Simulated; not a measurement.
Es+, 98 electrons, occupied as [Rn] 5f11 6d0.5 7s0.5 (fractional occupations, a model configuration). Method: Dirac Kohn-Sham, PBE, spin-unpolarised, spherical densities, finite nucleus; open shells fill j = l - 1/2 first; Fermi nuclear charge, rms radius 5.85 fm (estimated from 0.836 A^(1/3) + 0.57 fm); computed with a radial shooting solver on a logarithmic mesh with Libxc functionals.

X-ray form factor f0, the Fourier transform of the density (f0(0) = 98):

| sin(theta)/lambda (1/angstrom) | f0 (electrons) |
|---|---|
| 0.05 | 96.809 |
| 0.1 | 93.659 |
| 0.15 | 89.361 |
| 0.2 | 84.558 |
| 0.25 | 79.672 |
| 0.3 | 74.966 |
| 0.4 | 66.599 |
| 0.5 | 59.734 |
| 0.6 | 54.092 |
| 0.8 | 45.330 |
| 1 | 38.809 |
| 1.25 | 32.566 |
| 1.5 | 27.543 |
| 2 | 20.035 |

Run time: the run behind this took 0.2 s on one thread (processor not recorded).
